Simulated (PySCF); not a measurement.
Isomers of C5H9FO2Si2, one GFN2-xTB conformer each. Single-point energies are computed at PBE0/pcSseg-1 (PySCF, gas phase, no added dispersion term), electronic only.

Question: Rank them by PBE0/pcSseg-1 energy, lowest first (kcal/mol).
A. `[CH3:1][C:2](=[O:3])[O:4][Si@H:5]1[SiH2:6][C:7]([F:8])=[C:9]1[CH3:10]` with C1–C2–O4–Si5 178°, C2–O4–Si5–Si6 80°
B. `[CH3:1][O:2][C:3](=[O:4])[C@@H:5]([SiH3:6])[C:7]#[C:8][SiH2:9][F:10]` with C1–O2–C3–O4 0°, O2–C3–C5–Si6 89°
C. `[CH3:1][SiH2:2][C@H:3]([F:4])[C:5]#[C:6][SiH2:7][O:8][CH:9]=[O:10]` with C1–Si2–C3–F4 -177°, C6–Si7–O8–C9 -178°, Si7–O8–C9–O10 1°

Answer: A (0.0), B (17.5), C (31.4).

As drawn, the lowest has a four-membered ring, an Si–Si bond and a C=C bond outside aromatic rings, which the highest lacks; the highest has a C≡C bond, which the lowest lacks. GFN2-xTB itself gives, in the same order: 10.8, 0.0, 26.9. GFN2-xTB puts COC(=O)[C@@H]([SiH3])C#C[SiH2]F lowest instead; measured from each level's own lowest isomer, the values differ by up to 17.5 kcal/mol (COC(=O)[C@@H]([SiH3])C#C[SiH2]F: 0.0 against 17.5).

Q: Which frontier levels, dipoles and rotational constants go with these structures?

A: 
```
                         SMILES  HOMO (eV, PBE0/pcSseg-1)  LUMO (eV)  dipole (D)       A, B, C (MHz)
   CC(=O)O[Si@H]1[SiH2]C(F)=C1C                     -7.57      -0.28        2.19  1771, 579.3, 488.2
COC(=O)[C@@H]([SiH3])C#C[SiH2]F                     -7.80      -0.67        3.41  1731, 378.8, 337.0
   C[SiH2][C@H](F)C#C[SiH2]OC=O                     -7.86      -0.97        3.27  1900, 326.6, 307.0
```

Run times: 3 timed runs behind this (PBE0/pcSseg-1 NMR shielding; inputs of 19 atoms) took 59 s to 1.9 min of wall time each, on one thread of Arm Neoverse N1 or Arm Neoverse V1. The hosts were shared with other jobs.
